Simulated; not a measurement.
All-electron atom: Cm44+ in [Kr] 4d10 4f6 (the NIST ground configuration).

All-electron calculation, Dirac Kohn-Sham, relativistic LDA (MacDonald-Vosko exchange, VWN5 correlation), spin-unpolarised, spherical densities, finite nucleus; open shells fill j = l - 1/2 first; Fermi nuclear charge, rms radius 5.8153 fm. Program: a radial shooting solver on a logarithmic mesh with Libxc functionals.

Energy parts (eV):
total: -818082.75
kinetic: 1026634.57
electron-nucleus: -2034165.76
Hartree: 198872.25
exchange-correlation: -9423.80

Orbitals (lengths in bohr, moments of r in powers of bohr; r(90%) holds 90 % of the orbital's charge):
orbital  occ.  eigenvalue (eV)       <r^4>      <r^2>  r(90%)  small-component weight
1s1/2       2        -129190.0   1.591e-07  0.0002343  0.0240                1.40e-01
2s1/2       2        -26046.71  0.00002106   0.003422  0.0844                3.32e-02
2p1/2       2        -25255.14  0.00001185   0.002332  0.0728                3.34e-02
2p3/2       4        -20591.58  0.00002392   0.003488  0.0870                2.78e-02
3s1/2       2        -8018.905   0.0007317    0.02196   0.204                1.16e-02
3p1/2       2        -7654.116   0.0006125    0.01959   0.196                1.15e-02
3p3/2       4        -6555.489    0.001010    0.02547   0.222                9.91e-03
3d3/2       4        -5979.992   0.0006268    0.01895   0.197                9.79e-03
3d5/2       6        -5760.514   0.0007212    0.02049   0.204                9.39e-03
4s1/2       2        -3301.034     0.01248    0.09410   0.412                4.66e-03
4p1/2       2        -3134.009     0.01222    0.09219   0.411                4.58e-03
4p3/2       4        -2807.274     0.01825     0.1133   0.453                3.99e-03
4d3/2       4        -2544.236     0.01705     0.1072   0.448                3.82e-03
4d5/2       6        -2481.069     0.01889     0.1131   0.460                3.68e-03
4f5/2       6        -2149.633     0.01434    0.09463   0.432                3.38e-03
4f7/2       0        -2130.757     0.01500    0.09701   0.437                3.32e-03

The highest occupied level is 4f5/2 at -2149.6 eV. For comparison, the ionisation energy in NIST's Atomic Spectra Database is 2160 eV (theoretical). In exact Kohn-Sham theory the highest level is minus the ionisation energy, but local and semilocal functionals leave it too shallow, through self-interaction and a potential that decays too fast; potentials with the right tail come closer. Summed over all electrons, <r^2> = 2.911 bohr^2, which gives a Langevin (diamagnetic) susceptibility term of -2.31 x 10^-6 cm^3/mol.

Beside tabulated values, note that spin-unpolarised runs miss the spin-polarisation part of the exchange energy of open shells.

Cost: the run behind this took 0.12 s on one thread (processor not recorded).
